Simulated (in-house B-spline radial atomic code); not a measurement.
Results of a calculation; reference values are marked as such.
## C6 from the polarisability at imaginary frequency: Ac3+

BP86 linear response of the closed shell [Xe] 4f14 5d10 6s2 6p6, from a B-spline radial code for spherical atoms; scalar-relativistic (spin-free one-electron X2C), finite nucleus, no spin-orbit coupling; shells from n = 4 respond.

The dispersion coefficient of two like species is C6 = (3/π) ∫ α(iu)² du from 0 to ∞.

```json
{"u (hartree)": "0", "α(iu) (bohr³)": "9.98"}
{"u (hartree)": "0.24", "α(iu) (bohr³)": "9.39"}
{"u (hartree)": "0.56", "α(iu) (bohr³)": "7.503"}
{"u (hartree)": "0.96", "α(iu) (bohr³)": "5.244"}
{"u (hartree)": "1.6", "α(iu) (bohr³)": "3.13"}
{"u (hartree)": "2.4", "α(iu) (bohr³)": "1.924"}
{"u (hartree)": "3.6", "α(iu) (bohr³)": "1.134"}
{"u (hartree)": "5.6", "α(iu) (bohr³)": "0.6058"}
{"u (hartree)": "8", "α(iu) (bohr³)": "0.3523"}
{"u (hartree)": "12", "α(iu) (bohr³)": "0.1867"}
{"u (hartree)": "20", "α(iu) (bohr³)": "0.08365"}
{"u (hartree)": "40", "α(iu) (bohr³)": "0.02757"}
```

Question: Fit one oscillator, α(iu) = α(0)/(1 + u²/ω²), through u = 0.56 and estimate C6.

Answer: From α(0)/α(iu) − 1 = 9.98/7.503 − 1 = 0.3301, ω = u/√0.3301 = 0.9746 hartree (26.5 eV). London's formula gives C6 = (3/4) α(0)² ω = 0.75 × 9.98² × 0.9746 = 72.81 hartree·bohr⁶, and the oscillator holds f = α(0) ω² = 9.48 electrons, of a sum of oscillator strengths of 65.8.

Question: How does that compare with the full integral?

Answer: The program's quadrature over all excitations gives C6 = 79.23, so the single oscillator is off by -8.1 %. At the last point the fit gives α = 0.00592 against 0.0276: higher excitations, and deeper shells where there are any, keep the true curve higher at large u.

Time and hardware: the calculation behind this needed 3.9 s of wall time on one thread of Intel Xeon Platinum 8488C (Sapphire Rapids). The host was shared with other jobs.
